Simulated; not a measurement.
Species: Eu. Configuration: [Xe] 4f7 5f2 (not the ground configuration). Method: Dirac Kohn-Sham, LDA (Slater exchange, Perdew-Wang correlation), spin-unpolarised, spherical densities, finite nucleus; open shells fill j = l - 1/2 first; Fermi nuclear charge, rms radius 5.1115 fm; computed with a radial shooting solver on a logarithmic mesh with Libxc functionals.

Normalised radial functions P(r) = r R(r) (large component), r in bohr:

r	4f7/2
0.0007958	0.0000
0.001114	0.0000
0.001571	0.0000
0.002198	0.0000
0.0031	0.0000
0.004339	0.0000
0.006071	0.0000
0.008564	0.0000
0.01198	0.0000
0.0169	0.0002
0.02365	0.0006
0.03337	0.0020
0.04669	0.0063
0.06534	0.0187
0.09216	0.0524
0.129	0.1286
0.1819	0.2820
0.2546	0.5192
0.3562	0.7962
0.5025	0.9951
0.7031	0.9972
0.9918	0.8188
1.388	0.5702
1.942	0.3406
2.74	0.1682
3.834	0.0661
5.407	0.0181
7.567	0.0032
10.67	0.0003
14.94	0.0000
20.9	0.0000
29.48	0.0000

4f7/2: eigenvalue -10.191 eV, 0 radial nodes, <r> = 0.968 bohr, 90 % of the charge inside 1.71 bohr.

Timing: the calculation behind this took 0.18 s of wall time on one thread (processor not recorded).
